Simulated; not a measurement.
Species: Md XIX. Configuration: [Hg] 5f3. Calculated with a radial shooting solver on a logarithmic mesh with Libxc functionals: Dirac Kohn-Sham, PBE, spin-unpolarised, spherical densities, finite nucleus; open shells fill j = l - 1/2 first; Fermi nuclear charge, rms radius 5.89 fm (estimated from 0.836 A^(1/3) + 0.57 fm).

X-ray form factor f0, the Fourier transform of the density (f0(0) = 83):

| sin(theta)/lambda (1/angstrom) | f0 (electrons) |
|---|---|
| 0.05 | 82.693 |
| 0.1 | 81.788 |
| 0.15 | 80.328 |
| 0.2 | 78.380 |
| 0.25 | 76.029 |
| 0.3 | 73.372 |
| 0.4 | 67.522 |
| 0.5 | 61.531 |
| 0.6 | 55.897 |
| 0.8 | 46.550 |
| 1 | 39.681 |
| 1.25 | 33.335 |
| 1.5 | 28.322 |
| 2 | 20.740 |

Timing: the calculation behind this needed 0.17 s of wall time on one thread (processor not recorded).
